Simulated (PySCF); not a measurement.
## How the electrostatic solvation energy scales with the dielectric constant

System: O-protonated phenol (C6H5OH2+), charge +1, singlet, geometry from GFN2-xTB. Level: HF/6-31G in PySCF. Sums are taken with unrounded values, so a last digit can differ.

IEF-PCM at a fixed geometry gives E(solvent) - E(gas) = -68.80 kcal/mol in acetonitrile (ε = 35.688). Other solvents: 2-propanol (ε = 19.264), tetrahydrofuran (ε = 7.4257).

### Question
Estimate the other solvents by scaling with f(ε) = 1 - 1/ε (Born, for a charge).

### Answer
f = 0.9720 for acetonitrile; each estimate is -68.80 × f(ε)/0.9720.
| solvent | f(ε) | estimate (kcal/mol) | IEF-PCM run (kcal/mol) |
|---|---|---|---|
| 2-propanol | 0.9481 | -67.11 | -66.86 |
| tetrahydrofuran | 0.8653 | -61.25 | -60.29 |
A sphere with this energy has the Born radius q²f/(2|ΔE|) = 2.35 Å. Cavity and dispersion terms are in neither column.
